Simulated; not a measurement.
All-electron atom: Sc II in [Ar] 3d1 4s1. Method: scalar-relativistic Kohn-Sham, HCTH/407, spin-polarised, spherical densities, point nucleus; open shells are filled with parallel spins first; computed with a radial shooting solver on a logarithmic mesh with Libxc functionals.

Unscreened Slater integrals over Kohn-Sham orbitals (hartree). They are taken over the spin-up orbitals.

\begin{tabular}{lr}
integral & value \\ \hline
F0(4s,4s) & 0.27171 \\
F0(4s,3d) & 0.33010 \\
G2(4s,3d) & 0.060962 \\
F0(4s,3p) & 0.34579 \\
G1(4s,3p) & 0.023241 \\
F0(4s,3s) & 0.34826 \\
G0(4s,3s) & 0.015967 \\
F0(3d,3d) & 0.55953 \\
F2(3d,3d) & 0.25196 \\
F4(3d,3d) & 0.15546 \\
F0(3d,3p) & 0.64856 \\
F2(3d,3p) & 0.29745 \\
G1(3d,3p) & 0.37018 \\
G3(3d,3p) & 0.22080 \\
F0(3d,3s) & 0.66813 \\
G2(3d,3s) & 0.27561 \\
F0(3p,3p) & 0.77862 \\
F2(3p,3p) & 0.39134 \\
F0(3p,3s) & 0.80788 \\
G1(3p,3s) & 0.53729 \\
F0(3s,3s) & 0.84069 \\
\end{tabular}

Derived for the open shells (J is the average intra-shell exchange parameter used in DFT+U). 3d: Racah B = F2/49 - 5 F4/441 = 0.003379 hartree, C = 35 F4/441 = 0.01234 hartree, C/B = 3.65, F4/F2 = 0.617, J = (F2 + F4)/14 = 0.02910 hartree.

Timing: the run behind this took 0.25 s of wall time on one thread (processor not recorded).
